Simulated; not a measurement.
The gradient vanishes at this geometry of [disilylmethane]+.

```xyz
11

Si     1.3009     0.7808     0.0319
C      0.2544    -0.8774    -0.1540
Si    -1.5137    -0.0466     0.0969
H      2.5588    -0.0094    -0.1774
H      0.9697     1.7109    -1.0613
H      1.1381     1.3299     1.3891
H      0.4838    -1.5961     0.6339
H      0.3614    -1.3192    -1.1456
H     -1.7849     0.9014    -0.9975
H     -1.6163     0.5200     1.4528
H     -2.1522    -1.3940    -0.0689
```
Charge +1, spin multiplicity 2.

Is this stationary point a minimum or a saddle point for PBE0/def2-TZVP, unrestricted? Give the evidence from the Hessian.

First-order saddle, 122i cm⁻¹. Harmonic wavenumbers (cm⁻¹): 122i, 175, 188, 382, 444, 464, 475, 540, 681, 712, 804, 804, 854, 859, 862, 862, 934, 942, 1388, 2112, 2127, 2295, 2302, 2320, 2327, 3106, 3192. The lowest imaginary mode moves mainly H11, H4, H10, H5, H6. Stepping along it and relaxing lowers the energy by 0.58 kcal/mol: the bonds are kept (that point against this one: another conformation, H–Si–C–Si torsions 42/84/158° against 64/180°), and the point group is then C2 (minimum). Another start of this set ends 18.6 kcal/mol lower than the final point (CH5Si + H3Si, closest contact Si···Si 2.67 Å; Cs). At the final point <S²> = 0.76.
